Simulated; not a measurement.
Consider the redistribution: `OB(O[SiH3])O[SiH3]` + `CBC(F)Cl` → `CB(O[SiH3])O[SiH3]` + `OBC(F)Cl`.

Computed with an electronic-structure code on PBE0-D4/def2-TZVP structures; ΔE is electronic, products minus reactants. CBS: MP2 limit from def2 TZ/QZ plus the TZ coupled-cluster correction, frozen cores. One conformer a species, not always the lowest. Close contacts that the SMILES don't draw, and that count in the energies: Cl···B 2.39 Å in `CBC(F)Cl`.

```json
{"level": "HF/def2-QZVPP", "ΔE (kJ/mol)": "1.7"}
{"level": "MP2/CBS(def2)", "ΔE (kJ/mol)": "-1.2"}
```

Problem. What does CCSD(T)/CBS give? (Best estimate.)

Solution. The calculation gave: -2.8 kJ/mol. The listed levels differ from it by 4.5, 1.6 kJ/mol.

Largest T1 diagnostic among the species: 0.013.

CCSD(T)/CBS has its own doubt, a few kJ/mol and more with outer-core shells, so smaller differences from it don't rank the levels.

Wall-clock times of runs on species here: PBE0-D4/def2-TZVP vibrational analysis (2 runs), 2.3 to 3.6 min each. They ran on 2 to 4 threads of Arm Neoverse V1 or Arm Neoverse V2. Shared hosts; development build.
